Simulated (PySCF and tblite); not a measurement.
Results of a calculation; reference values are marked as such.
5 regioisomers of C6H6GeS:

```tsv
isomer	SMILES
A	[CH:1]#[C:2][c:3]1[cH:4][cH:5][s:6][c:7]1[GeH3:8]
B	[CH:1]#[C:2][c:3]1[cH:4][s:5][cH:6][c:7]1[GeH3:8]
C	[CH:1]#[C:2][c:3]1[cH:4][s:5][c:6]([GeH3:7])[cH:8]1
D	[CH:1]#[C:2][c:3]1[s:4][cH:5][cH:6][c:7]1[GeH3:8]
E	[CH:1]#[C:2][c:3]1[cH:4][c:5]([GeH3:6])[cH:7][s:8]1
```

Protocol: conformer search, at most 3 conformers an isomer, GFN2-xTB geometries, energies PBE0/pcSseg-1 (D3(BJ) added where defined), GIAO shieldings PBE0/pcSseg-1, weights at 298.15 K with GFN2-xTB thermal terms. Programs: PySCF with density fitting and tblite.

(1) What shifts does each isomer give (ppm)?

Spin–orbit effects of the heavy atoms on shieldings are missing. Shifts are unscaled: against experiment ¹³C can be off by 15 ppm or more and ¹H by 0.8 ppm.

## Answers

(1) 
A: ¹H (against TMS): 7.47 (H4, 1H), 7.40 (H5, 1H), 2.88 (H1, 1H). ¹³C (against TMS): 145.4 (C7), 139.7 (C5), 137.2 (C4), 133.9 (C3), 88.9 (C1), 84.0 (C2).

B: ¹H (against TMS): 7.58 (H4, 1H), 7.27 (H6, 1H), 2.89 (H1, 1H). ¹³C (against TMS): 141.1 (C4), 140.3 (C6), 139.0 (C7), 130.0 (C3), 89.0 (C1), 83.6 (C2).

C: ¹H (against TMS): 7.77 (H4, 1H), 7.51 (H8, 1H), 2.74 (H1, 1H). ¹³C (against TMS): 148.2 (C4), 145.8 (C8), 137.9 (C6), 126.2 (C3), 87.1 (C1), 82.7 (C2).

D: ¹H (against TMS): 7.23 (H6, 1H), 7.20 (H5, 1H), 3.39 (H1, 1H). ¹³C (against TMS): 143.2 (C7), 137.9 (C3), 137.0 (C6), 136.4 (C5), 95.8 (C1), 82.4 (C2).

E: ¹H (against TMS): 7.54 (H4, 1H), 7.22 (H7, 1H), 3.24 (H1, 1H). ¹³C (against TMS): 144.4 (C4), 143.6 (C7), 133.4 (C3), 133.1 (C5), 93.9 (C1), 81.2 (C2). H not on carbon is left out.

Timing: the run behind this (14 atoms in its input) took 3.8 min (wall time) on one thread of Arm Neoverse V1, with a peak memory of 1.1 GiB. The host was shared with other jobs.
